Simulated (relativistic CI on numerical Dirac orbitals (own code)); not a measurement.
**What each ingredient does to the levels of Lr36+**

Base calculation: Dirac-Coulomb-Breit CI, KLI orbitals optimised for each configuration, QED by a radiative potential, unscaled Slater integrals.

Configurations in the expansion (outside the closed core [Kr] 4d10): 4f¹⁴5s²5p⁵, 4f¹⁴5s5p⁶, 4f¹⁴5s²5p⁴5d, 4f¹⁴5s²5p⁴5f, 4f¹⁴5s5p⁵5d, 4f¹⁴5s²5p⁴5g, 4f¹⁴5s5p⁵5f, 4f¹³5s²5p⁶, 4f¹⁴5p⁶5d, 4f¹⁴5s²5p³5d5f, 4f¹⁴5s²5p⁴6s, 4f¹⁴5s5p⁵5g, 4f¹⁴5s5p⁴5d². Double excitations out of closed p, d and f shells are left out; levels of such configurations are missing from the list, as are those of other unlisted configurations, and high levels can miss mixing partners.

The lowest level and the first level of each name with at least 55 % of one term (blank where a level has no safe partner in the second run):

| Level | Base (eV) | Shift (eV) |
| --- | --- | --- |
| 4f¹⁴5s²5p⁵ ²P°3/2 | 0.000 | 0.000 |
| 4f¹⁴5s²5p⁴5d ²D3/2 | 143.185 | +1.031 |
| 4f¹⁴5s²5p⁵ ²P°1/2 | 146.146 | +0.483 |
| 4f¹⁴5s²5p⁴5d ⁴F9/2 | 159.157 | +1.103 |
| 4f¹⁴5s²5p⁴5d ²P1/2 | 162.075 | +2.978 |
| 4f¹⁴5s5p⁶ ²S1/2 | 240.973 | +6.988 |
| 4f¹⁴5s²5p⁴5d ⁴D1/2 | 274.645 | +1.503 |
| 4f¹⁴5s²5p⁴5d ²G7/2 | 282.197 | +1.855 |
| 4f¹⁴5s²5p⁴5d ²G9/2 | 306.985 | +1.697 |
| 4f¹⁴5s²5p⁴5f ⁴D°1/2 | 338.723 | +1.258 |
| 4f¹⁴5s²5p⁴5f ⁴G°11/2 | 345.118 | -0.458 |
| 4f¹⁴5s5p⁵5d ⁴P°1/2 | 372.958 | -0.795 |
| 4f¹⁴5s5p⁵5d ⁴P°3/2 | 377.404 | -1.340 |
| 4f¹⁴5s5p⁵5d ²P°1/2 | 391.668 | -2.262 |

At this charge energies of transitions that change n are usually good to better than 1 %, and those within a shell (Δn = 0) to a few per cent.

Question: One thing was changed in a second run, which moved the levels as shown. Which?
A. QED terms removed
B. configuration mixing switched off
C. Breit term removed
D. valence Slater integrals scaled by 0.9
E. non-relativistic limit

Answer: B. Configuration mixing switched off. Without mixing, levels that were pushed by configurations of the same parity and J return to their single-configuration places.

LS names give the leading component of a level, which can be under half, so a name can repeat, a term be missing and a line seem to break the LS rules.

Time and hardware: two timed runs behind this took 1.7 s of wall time each, on one thread of Arm Neoverse N1. The hosts were shared with other jobs, which can slow a run.
